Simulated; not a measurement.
Values are calculated unless marked as measured or tabulated.
Problem. These are the eigenvalues of the occupied orbitals of an atom or ion with whole-number occupations (hartree). Code: a radial shooting solver on a logarithmic mesh with Libxc functionals. Model: scalar-relativistic Kohn-Sham, PBE, spin-polarised, spherical densities, finite nucleus; Fermi nuclear charge, rms radius of each element as measured or else 0.836 A^(1/3) + 0.57 fm.

| orbital | eigenvalue |
|---|---|
| 1s down | -5245.797 |
| 1s up | -5245.797 |
| 2s up | -1019.321 |
| 2s down | -1019.320 |
| 2p up | -820.7961 |
| 2p down | -820.7950 |
| 3s up | -269.2941 |
| 3s down | -269.2638 |
| 3p up | -215.2141 |
| 3p down | -215.1817 |
| 3d up | -174.1594 |
| 3d down | -174.1337 |
| 4s up | -76.88553 |
| 4s down | -76.86688 |
| 4p up | -59.26438 |
| 4p down | -59.24893 |
| 4d up | -43.62012 |
| 4d down | -43.60247 |
| 4f up | -27.82597 |
| 4f down | -27.79727 |
| 5s up | -22.89272 |
| 5s down | -22.80066 |
| 5p up | -17.17312 |
| 5p down | -17.05824 |
| 5d up | -11.69190 |
| 5d down | -11.56375 |
| 6s up | -8.03629 |
| 6s down | -7.94226 |
| 5f up | -6.46247 |
| 6p up | -6.29058 |
| 6p down | -6.22453 |

Which element is it, and in what charge state? The configuration may be excited. Open shells, if any, are filled with parallel spins first.

Solution. Z = 100, fermium, charge +10: Fm10+ in [Rn] 5f4. The list shows which subshells hold electrons but not how many an open one holds; the 1s level, -5245.8 hartree, gives Z - s = 102.4 by -(Z - s)^2/2, which with screening and relativity narrows Z to a few neighbours, and the depths of the outer levels then fix element, charge and occupations together.

Run time: the run behind this took 0.33 s (wall time) on one thread (processor not recorded).
